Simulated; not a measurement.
Computed with an electronic-structure code on PBE0-D4/def2-TZVP structures; ΔE is electronic, products minus reactants. CBS: MP2 limit from def2 TZ/QZ plus the TZ coupled-cluster correction, frozen cores. DFT in def2-TZVPP. B3LYP here is the variant with VWN-RPA as its local correlation; programs differ in this. Each species was taken in one conformer, which may not be the lowest.

Consider the formal exchange of groups at the Si–N bond: `[SiH3][N]([SiH3])[AlH][Cl]` + `O=C[SiH2][SiH3]` → `O=C[SiH]([SiH3])[SiH3]` + `[SiH3][NH][AlH][Cl]`.

`[SiH3][N]([SiH3])[AlH][Cl]`:

```xyz
12

Si   -0.155   -1.551    0.499
N     0.108    0.075   -0.075
Si   -1.139    1.243    0.236
Al    1.593    0.530   -0.946
Cl    2.987   -1.007   -1.231
H    -1.481   -1.577    1.177
H    -0.171   -2.526   -0.621
H     0.889   -1.959    1.473
H    -2.425    0.842   -0.395
H    -0.705    2.546   -0.336
H    -1.374    1.409    1.696
H     1.873    1.976   -1.479
```

`O=C[SiH2][SiH3]`:

```xyz
10

O     1.852    1.988    0.058
C     1.035    1.403    0.721
Si    0.648   -0.471    0.487
Si   -1.234   -0.648   -0.896
H     0.447    1.963    1.488
H     0.342   -1.054    1.823
H     1.834   -1.134   -0.112
H    -1.625   -2.074   -1.051
H    -0.933   -0.072   -2.232
H    -2.366    0.100   -0.287
```

`O=C[SiH]([SiH3])[SiH3]`:

Cartesian coordinates in Å:
```
O -0.206 1.898 1.838
C -0.152 1.952 0.636
Si -0.313 0.380 -0.474
Si 1.861 -0.401 -0.865
Si -1.612 -1.200 0.658
H 0.018 2.936 0.138
H -0.918 0.791 -1.774
H 2.689 0.661 -1.495
H 1.817 -1.580 -1.770
H 2.479 -0.799 0.426
H -2.919 -0.610 1.049
H -0.890 -1.663 1.870
H -1.852 -2.364 -0.237
```

`[SiH3][NH][AlH][Cl]`:

Cartesian coordinates in Å:
```
Si -1.196 -0.057 -0.772
N -0.061 0.527 0.398
Al 1.539 -0.054 0.888
Cl 2.323 -1.756 -0.042
H -2.496 -0.413 -0.139
H -1.479 0.968 -1.815
H -0.615 -1.262 -1.411
H -0.372 1.354 0.892
H 2.358 0.692 2.001
```

Problem. Is it downhill or uphill in electronic energy at CCSD(T)/CBS, and by how much? (An estimate is asked.)

Solution. The program gave: Uphill: ΔE = +44.5 kJ/mol.

Problem. What do these levels give: B3LYP-D4, ωB97M-V, PBE0, MP2/def2-TZVPP, CCSD(T)/def2-TZVPP, HF/CBS(def2)? (Estimate.)

Solution. The calculation gave: B3LYP-D4 40.4, ωB97M-V 46.7, PBE0 28.7, MP2/def2-TZVPP 50.8, CCSD(T)/def2-TZVPP 44.3, HF/CBS(def2) 55.6 kJ/mol.

Largest T1 diagnostic among the species: 0.016.

From PBE to PBE0 (25 % exact exchange), in def2-TZVPP and without D4, ΔE moves by +6.6 kJ/mol. The D4 term adds +4.1 kJ/mol with B3LYP and +1.9 kJ/mol with PBE0; it sums over pairs of atoms, weighted by their polarisabilities, and B3LYP, whose exchange is more repulsive, gets the larger term.

Wall-clock times of runs on species here (9 to 13 atoms): PBE0-D4/def2-TZVPP single point (4 runs), 3.4 to 9.5 s each on 2 to 4 threads, plus one NVIDIA H100 GPU for one of the runs; B97M-V/def2-TZVPP single point (3 runs), 10 to 16 s each on 2 threads, plus one NVIDIA H100 GPU for one of the runs; PBE0-D4/def2-TZVP relaxation (4 runs), 44 to 83 s each on 2 to 4 threads, plus one NVIDIA H100 GPU for one of the runs; PBE0-D4/def2-TZVP vibrational analysis (3 runs), 1.8 to 3.2 min each on 2 threads, plus one NVIDIA H100 GPU for one of the runs. They ran on various AMD EPYC and Arm Neoverse processors. The hosts and some GPUs were shared, so the times are rough. The program was a development build.
